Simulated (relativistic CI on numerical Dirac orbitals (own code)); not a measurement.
## Lv92+: sensitivity of the levels to the model

Base calculation: Dirac-Coulomb-Breit CI, KLI orbitals optimised for each configuration, model QED (radiative potential, 1s self-energy scaled to tabulated hydrogen-like ionisation energies up to Z = 110 and extrapolated), unscaled Slater integrals.

Configuration list (outside the closed core [Ne]): 3s²3p⁶3d⁶, 3s²3p⁵3d⁷, 3s²3p⁴3d⁸, 3s3p⁶3d⁷, 3p⁶3d⁸, 3s²3p⁶3d⁵4s, 3s3p⁵3d⁸, 3s²3p⁶3d⁵4p, 3s²3p⁶3d⁵4d, 3s²3p⁴3d⁷4s, 3s²3p⁵3d⁶4s, 3s²3p⁶3d⁵4f, 3s²3p⁶3d⁴4s², 3s²3p⁶3d⁵5s, 3s²3p⁵3d⁵4s², 3s3p⁶3d⁶4s. Levels of other configurations are missing.

The lowest level and the first level of each name with at least 55 % of one term (blank where a level has no safe partner in the second run):

| Level | Base (eV) | Shift (eV) |
| --- | --- | --- |
| 3s²3p⁶3d⁶ ³F4 | 0.00 | 0.00 |
| 3s²3p⁶3d⁶ ³P0 | 56.77 | 0.00 |
| 3s²3p⁶3d⁶ ³H6 | 574.81 | 0.00 |
| 3s²3p⁶3d⁶ ³G5 | 577.41 | 0.00 |
| 3s²3p⁶3d⁶ ³F3 | 626.80 | 0.00 |
| 3s²3p⁶3d⁶ ³P1 | 628.73 | 0.00 |
| 3s²3p⁶3d⁶ ⁵D2 | 1144.86 | 0.00 |
| 3s²3p⁶3d⁶ ⁵D0 | 1149.42 | 0.00 |
| 3s²3p⁶3d⁶ ³H5 | 1155.70 | 0.00 |
| 3s²3p⁶3d⁶ ¹I6 | 1157.60 | 0.00 |
| 3s²3p⁵3d⁷ ³P°0 | 1186.90 | +0.40 |
| 3s²3p⁵3d⁷ ³F°4 | 1215.60 | +0.40 |
| 3s²3p⁶3d⁶ ¹S0 | 1278.18 | 0.00 |
| 3s²3p⁵3d⁷ ⁵G°5 | 1742.62 | +0.40 |

At this charge energies of transitions that change n are usually good to better than 1 %, and those within a shell (Δn = 0) to a few per cent.

Problem. One thing was changed in a second run, which moved the levels as shown. Which?
A. QED terms removed
B. P86 correlation estimate
C. configuration mixing switched off
D. Breit term removed

Solution. B. P86 correlation estimate. A correlation estimate moves all levels of a configuration together before mixing; mixed levels move by a weighted share.

LS names give the leading component of a level, which can be under half, so a name can repeat, a term be missing and a line seem to break the LS rules.

Timing: of two timed runs behind this, the shorter took 1.7 s of wall time and the longer 1.8 s, on one thread (processor not recorded).
